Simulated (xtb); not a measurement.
The xtb input:
```
$ xtb mol.xyz --gfn 2 --uhf 1 --opt vtight --json

# file mol.xyz
3

B      0.00437098     0.55707653    -0.07241623
Cl     1.47070641    -0.30176075    -0.01813551
Cl    -1.50612950    -0.35513992     0.03036709
```

Q: What does this run give for the total energy at the end of the optimisation, dipole moment?

A: 
```yaml
total_energy_at_the_end_of_the_optimisation: -10.3094 Eh
dipole_moment: 0.13 D
```
